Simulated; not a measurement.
arsenic trifluoride (AsF$_{3}$), singlet, geometry from GFN2-xTB; R2SCAN/def2-SVP run with an electronic-structure code.

This input is right and runs as meant.

Here is a job for the program.
Input:
```yaml
crystal:
  periodic: [false, false, false]
  atoms:
    - {symbol: F, position_ang: [-0.84302752, -1.17072944, -0.50769894]}
    - {symbol: As, position_ang: [0.01319427, -0.00551619, 0.42391172]}
    - {symbol: F, position_ang: [1.41634737, -0.12051314, -0.56435604]}
    - {symbol: F, position_ang: [-0.62169883, 1.31146860, -0.48228800]}
basis:
  gaussian:
    orbitals: def2-SVP
hamiltonian:
  xc: r2scan
```

It converges to -2534.83012 Eh.

Edit:
```diff
   xc: r2scan
+magnetization: {spin_polarized: true, initial_magnetization: 2}
```

Q: What happens when this is run?

A: 2 unpaired electrons were typed, another state of the same parity. The run ends without an error, but with the wrong result: -2534.60949 Eh against -2534.83012 Eh for the correct input (138.4 kcal/mol). Signs: <S^2> 2.01 in place of 0.00.

Edit:
Input:
```diff
 hamiltonian:
-  xc: r2scan
+  xc: r2can
```

Q: What happens when this is run?

A: The functional is misspelt as r2can. The program stops before any SCF cycle: `Error: YAML parse error: error: line 12 column 7: hamiltonian.xc: unknown variant 'r2can', expected one of 'lda', 'lda-pw', 'pw92', 'pbe', 'pbesol', 'rpbe', 'revpbe', 'blyp', 'pbe0', 'revpbe0', 'b3lyp', 'b3lyp5', 'hse06', 'wpbeh', 'hiss', 'lc_wpbe', 'cam_b3lyp`.

Edit:
```diff
   atoms:
-    - {symbol: F, position_ang: [-0.84302752, -1.17072944, -0.50769894]}
+    - {symbol: F, position: [-0.84302752, -1.17072944, -0.50769894]}
```

Q: What does the program do after this edit?

A: position was typed without its unit. The program stops before any SCF cycle: `Error: invalid value for 'crystal.atoms': an atom of a molecule in open space has symbol and position_ang alone`.

Edit:
```diff
   xc: r2scan
+scf:
+  occupations: {method: fixed}
```

Q: Predict the outcome of the edited job.

A: A plane-wave key was typed in a Gaussian-basis run. The program stops before any SCF cycle: `Error: invalid value for 'basis.gaussian': such a run doesn't read scf.occupations; remove what it names`.
